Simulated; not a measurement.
The numbers below are computed, except where a source is named.
The radium ion Ra+, configuration [Rn] 7s1.

Code: a radial shooting solver on a logarithmic mesh with Libxc functionals. Model: scalar-relativistic Kohn-Sham, LDA (Slater exchange, VWN5 correlation), spin-polarised, spherical densities, finite nucleus; open shells are filled with parallel spins first (spin-orbit coupling, left out, can overturn this in heavy ions); Fermi nuclear charge, rms radius 5.7211 fm.

Energy parts (Ry):
| part | energy |
|---|---|
| total | -49900.0962 |
| kinetic | 57608.4757 |
| electron-nucleus | -125426.6897 |
| Hartree | 18764.8394 |
| exchange-correlation | -846.7216 |

Orbitals (lengths in bohr, moments of r in powers of bohr; <r^-3> diverges for s and p1/2; r(90%) holds 90 % of the orbital's charge):
orbital,occ.,eigenvalue (Ry),<r>,r(90%),<r^2>,<r^-3>
1s up,1,-7647.347,0.01457,0.0269,0.0002967,-
1s down,1,-7647.346,0.01457,0.0269,0.0002967,-
2s up,1,-1406.039,0.06124,0.0955,0.004458,-
2s down,1,-1406.039,0.06124,0.0955,0.004458,-
2p up,3,-1185.967,0.05641,0.0922,0.003898,39380
2p down,3,-1185.967,0.05641,0.0922,0.003898,39380
3s up,1,-349.0883,0.1580,0.232,0.02857,-
3s down,1,-349.0881,0.1580,0.232,0.02857,-
3p up,3,-287.2329,0.1612,0.241,0.03015,9384
3p down,3,-287.2326,0.1612,0.241,0.03015,9384
3d up,5,-229.5960,0.1463,0.226,0.02503,1084
3d down,5,-229.5957,0.1463,0.226,0.02503,1084
4s up,1,-85.89502,0.3442,0.493,0.1336,-
4s down,1,-85.89458,0.3442,0.493,0.1336,-
4p up,3,-65.64033,0.3690,0.533,0.1546,2407
4p down,3,-65.63985,0.3690,0.533,0.1546,2407
4d up,5,-43.94504,0.3844,0.570,0.1702,250.6
4d down,5,-43.94451,0.3844,0.570,0.1702,250.6
4f up,7,-20.47888,0.3877,0.606,0.1772,54.35
4f down,7,-20.47834,0.3877,0.606,0.1772,54.36
5s up,1,-18.23160,0.7313,1.03,0.5980,-
5s down,1,-18.23056,0.7313,1.03,0.5980,-
5p up,3,-12.15769,0.8254,1.18,0.7652,530.5
5p down,3,-12.15637,0.8253,1.18,0.7652,530.6
5d up,5,-5.51633,0.9961,1.46,1.131,42.53
5d down,5,-5.51435,0.9960,1.46,1.130,42.54
6s up,1,-3.00555,1.671,2.38,3.123,-
6s down,1,-3.00147,1.669,2.38,3.114,-
6p up,3,-1.64801,2.088,3.03,4.918,76.02
6p down,3,-1.63859,2.076,3.01,4.855,76.88
7s up,1,-0.60176,4.232,6.05,19.97,-
7s down,0,-0.55816,4.269,6.15,20.41,-
6d up,0,-0.47887,3.564,5.43,14.69,2.531
6d down,0,-0.44464,3.532,5.43,14.53,2.683
7p up,0,-0.36457,5.485,7.83,33.57,9.946
7p down,0,-0.33072,5.695,8.18,36.26,8.763

The highest occupied level is 7s up at -8.187 eV. The density falls to 0.001 e/bohr^3 at r = 4.77 bohr. The spin density at the nucleus is 109.3 e/bohr^3 (1s 0.3, 2s 0.1, 3s 0.0, 4s 0.0, 5s -0.1, 6s -1.3, 7s 110.3). Summed over all electrons, <r^2> = 78.52 bohr^2, which gives a Langevin (diamagnetic) susceptibility term of -62.2 x 10^-6 cm^3/mol.

The calculation behind this took 0.4 s of wall time on one thread (processor not recorded).
